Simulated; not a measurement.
A structure relaxed at PBE0-D4/def2-TZVP, charge 0, multiplicity 1:

Cartesian coordinates in Å:
```
F 1.158 0.401 1.596
C 0.552 0.809 0.424
C -0.209 -0.267 -0.182
C -0.845 -1.148 -0.699
I -1.886 -2.600 -1.539
H -0.105 1.652 0.659
H 1.334 1.153 -0.260
```

Question: Give its formula and SMILES.

Answer: C3H2FI, `FCC#CI`.

Question: Point group (tolerance 0.08 Å, 0.16 Å for H)?

Answer: Cs.

Question: Summarise the bond lengths by kind.

Answer: 1 × C–F 1.381 Å; 2 × C–C 1.204 to 1.450 Å; 2 × C–H 1.095 Å; 1 × C–I 1.974 Å.

Computed with an electronic-structure code.

Wall times of runs on this molecule (7 atoms): PBE0-D4/def2-TZVP relaxation, 22 s; PBE0-D4/def2-TZVP vibrational analysis, 83 s. They ran on 4 threads (processor not recorded). The program was a development build.
